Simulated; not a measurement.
Reactions of CH7BN2, SMILES `CB(N)N`.

Program: an electronic-structure code. Geometries: PBE0-D4/def2-TZVP. ΔE: electronic, gas phase. CCSD(T)/CBS is the MP2 limit (def2-TZVPP, def2-QZVPP) plus CCSD(T) − MP2 in def2-TZVPP, frozen cores. This one scheme is used for every species. Triplets are unrestricted, without spin–orbit coupling. Elements past krypton have def2 core potentials. For Ga, In outer-core shells are correlated without core-valence functions, which leaves a few kJ/mol of doubt a bond. Scalar relativity is left out up to krypton. One conformer a species, not always the lowest.

(1) Order these by ΔE at CCSD(T)/CBS, lowest first. (Best estimate.)
A. `CB(N)N` + `C[N](C)[In]([SH])[Cl]` → `CB(N)S` + `C[N](C)[In]([NH2])[Cl]`
B. `CB(N)N` → `NBN` + `[CH2]` (triplet)
C. `CB(N)N` → `CNBN`
D. `CB(N)N` + `[SiH3]NP` → `CB(N)P` + `NN[SiH3]`
E. `CB(N)N` + `[NH2][Zn][O][SiH3]` → `CB(N)O[SiH3]` + `[NH2][Zn][NH2]`
F. `CB(N)N` + `[NH2][Ga]([Cl])[Cl]` → `CB(N)Cl` + `[NH2][Ga]([NH2])[Cl]`
G. `CB(N)N` + CH₃OH → `COB(C)N` + NH₃
H. `CB(N)N` + `C[SiH2][SiH2]Cl` → `CB(N)[SiH2]Cl` + `C[SiH2]N`

Largest T1 diagnostic: 0.015, for `[NH2][Zn][NH2]`.

## Answers

(1) G (-7.5 kcal/mol), E (+3.5 kcal/mol), H (+12.2 kcal/mol), F (+16.2 kcal/mol), C (+18.4 kcal/mol), A (+25.0 kcal/mol), D (+57.5 kcal/mol), B (+113.6 kcal/mol).

Wall times of runs on species here (3 to 14 atoms): PBE0-D4/def2-TZVPP single point (22 runs), 0.46 to 12 s each on 2 to 4 threads, plus one NVIDIA H100 GPU for 2 of the runs; PBE0-D4/def2-TZVP vibrational analysis (18 runs), 1.9 s to 7.8 min each on 2 to 4 threads. They ran on various AMD EPYC and Arm Neoverse processors (where recorded). Some hosts and some GPUs were shared, and the program was a development build.
